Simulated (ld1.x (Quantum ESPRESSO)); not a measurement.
**Cutoff test, Rb (Z = 37), TM**

* Element: Rb
* Generator: ld1.x (Quantum ESPRESSO) 7.5
* Type: norm-conserving Troullier–Martins (Kleinman–Bylander form)
* Functional: PBE
* Relativity: fully relativistic
* Frozen core: [Ar] 3d10
* Valence charge: 9
* Reference configuration: 4s2 4p6 5s1 5p0
* Partial waves: 4s (bound): rc 1.60 bohr; 4p (bound): rc 2.10 bohr; 4d channel at -0.05 Ry: rc 1.80 bohr
* Local potential: all-electron potential smoothed inside 1.80 bohr (lloc = -2)
* Core correction: Bessel-smoothed model core inside 1.15 bohr

Open shells are filled in proportion to 2j + 1 (rel_dist='average').

Occupied shells without a wave of their own: 5s. They enter only through the test configuration that unscreens the potential, and ld1.x also counts them in the model core charge.

The pseudo-atom Hamiltonian at the reference potential is diagonalised in spherical Bessel functions j_l(qr) that vanish at 20 bohr, with q² up to the cutoff. All-electron valence levels (Ry): 4s -2.3432, 5s -0.1640, 4p1/2 -1.2168, 5p1/2 -0.0565, 4p3/2 -1.1523, 5p3/2 -0.0543.

Task: How do the lowest levels (Ry) of each channel move with the cutoff, and are there ghosts?

Result:

```
cutoff (Ry)     s #1     s #2  p1/2 #1  p1/2 #2  p1/2 #3  p3/2 #1  p3/2 #2  p3/2 #3  d3/2 #1  d3/2 #2  d5/2 #1    f #1  Σ f·Δε (mRy)
          8  -2.0348  -0.1371  -1.1691  -0.0536   0.0546  -1.1072  -0.0517   0.0560   0.0067   0.0819   0.0069  0.0811         917.5
         12  -2.1953  -0.1490  -1.2123  -0.0573   0.0518  -1.1486  -0.0533   0.0548   0.0046   0.0780   0.0048  0.0811         332.8
         21  -2.3241  -0.1602  -1.2156  -0.0589   0.0504  -1.1508  -0.0534   0.0547   0.0034   0.0760   0.0038  0.0811          48.4
         30  -2.3312  -0.1610  -1.2167  -0.0590   0.0504  -1.1522  -0.0535   0.0547   0.0033   0.0757   0.0036  0.0811          25.8
         45  -2.3378  -0.1615  -1.2168  -0.0590   0.0503  -1.1522  -0.0535   0.0547   0.0032   0.0756   0.0036  0.0811          11.4
         55  -2.3420  -0.1619  -1.2168  -0.0590   0.0503  -1.1523  -0.0535   0.0547   0.0032   0.0756   0.0036  0.0811           2.5
         80  -2.3428  -0.1620  -1.2168  -0.0590   0.0503  -1.1523  -0.0535   0.0547   0.0032   0.0756   0.0036  0.0811           1.0
        100  -2.3431  -0.1620  -1.2168  -0.0590   0.0503  -1.1523  -0.0535   0.0547   0.0032   0.0756   0.0036  0.0811           0.2
        400  -2.3432  -0.1620  -1.2168  -0.0590   0.0503  -1.1523  -0.0535   0.0547   0.0032   0.0756   0.0036  0.0811           0.0
```

Result: no extra level below or beside the all-electron valence levels (s, p1/2, p3/2, d3/2, d5/2, f tested); 10 mRy is reached at 50 Ry and 1 mRy at 80 Ry.

ld1.x takes every shell without a wave as core, so the model core holds the 5s electrons as well and exchange and correlation see them twice. This cancels in the reference configuration, but the file is broken for other ones, and its errors say nothing about a proper core correction.

Run time: the run behind this needed 2.5 s (wall time) on one thread (processor not recorded).
